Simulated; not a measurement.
The numbers below are computed, except where a source is named.
Bh XVII, configuration [Rn] 5f5 (the NIST ground configuration). Code: a radial shooting solver on a logarithmic mesh with Libxc functionals. Model: Dirac Kohn-Sham, PBE, spin-unpolarised, spherical densities, finite nucleus; open shells fill j = l - 1/2 first; Fermi nuclear charge, rms radius 5.97 fm (estimated from 0.836 A^(1/3) + 0.57 fm).

Normalised radial functions P(r) = r R(r) (large component), r in bohr:

```
   r/bohr * 5f5/2 (the largest magnitude, 1.34, reaches the edge; | marks zero)
 0.001703                             *
 0.001952                             *
 0.002254                             *
 0.002603                             *
 0.003006                             *
 0.003472                             *
 0.004009                             *
 0.004593                             *
 0.005305                             *
 0.006127                             *
 0.007075                             *
 0.008171                             *
 0.009437                             *
   0.0109                             *
  0.01249                             *
  0.01442                             *
  0.01665                             *
  0.01923                             *
  0.02221                             *
  0.02565                             *
  0.02939                             *
  0.03394                             |*
   0.0392                             |*
  0.04527                             |*
  0.05228                             | *
  0.06038                             |  *
  0.06917                             |   *
  0.07989                             |     *
  0.09226                             |       *
   0.1066                             |         *
   0.1231                             |           *
   0.1421                             |             *
   0.1628                             |               *
    0.188                             |               *
   0.2172                             |             *
   0.2508                             |          *
   0.2896                             |    *
   0.3345                           * |
   0.3863                   *         |
   0.4426            *                |
   0.5111      *                      |
   0.5903  *                          |
   0.6817  *                          |
   0.7873     *                       |
   0.9093         *                   |
    1.042              *              |
    1.203                   *         |
    1.389                       *     |
    1.605                          *  |
    1.853                            *|
     2.14                             *
    2.452                             *
    2.832                             *
     3.27                             *
    3.777                             *
```

5f5/2: eigenvalue -360.35 eV, 1 radial node at r = 0.320 bohr, <r> = 0.706 bohr, 90 % of the charge inside 1.04 bohr.

Timing: the run behind this took 0.15 s of wall time on one thread (processor not recorded).
